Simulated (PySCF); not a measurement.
PySCF was given this input:
```python
from pyscf import gto, scf, dft

mol = gto.M(
    atom='''
C    -0.79832836    1.63350543   -1.14258380
Ge   -0.07027058    0.02770126   -0.23231321
C     1.63686824   -0.80349619   -1.04529117
C    -1.24063450   -1.67354742   -0.27864399
Cl    0.35549585    0.40607379    1.79514818
H    -1.01299556    1.42270273   -2.18754246
H    -1.71450687    1.95290625   -0.64724483
H    -0.07725723    2.44795046   -1.08345391
H     1.96700529   -1.62399928   -0.41633254
H     1.40104496   -1.13936210   -2.04979491
H     2.36268877    0.00504959   -1.05426793
H    -1.35645007   -1.97312739   -1.31512114
H    -2.18838683   -1.37102865    0.15826585
H    -0.76334571   -2.44955723    0.31110930
''',
    basis='sto-3g',
    charge=1,
    spin=1,
    verbose=4,
)

mf = dft.UKS(mol)
mf.xc = 'm06l'
mf.kernel()
```

What does this run give for the number of basis functions, <S^2>, HOMO energy, total energy, nuclear repulsion energy, Mulliken (on the basis functions themselves) charges in atom order?


```
Item                                                                                                                                                                                                  Value
------------------------------------------------------------------  ---------------------------------------------------------------------------------------------------------------------------------------
number of basis functions                                                                                                                                                                                51
<S^2>                                                                                                                                                                                                 0.752
HOMO energy                                                                                                                                                                                       -11.37 eV
total energy                                                                                                                                                                                  -2626.3749 Eh
nuclear repulsion energy                                                                                                                                                                        480.1988 Eh
Mulliken (on the basis functions themselves) charges in atom order  C1 -0.36, Ge2 0.81, C3 -0.31, C4 -0.31, Cl5 -0.08, H6 0.13, H7 0.13, H8 0.13, H9 0.14, H10 0.14, H11 0.15, H12 0.14, H13 0.15, H14 0.14
```

These values belong to the state on which the SCF converged, which isn't shown to be the lowest.
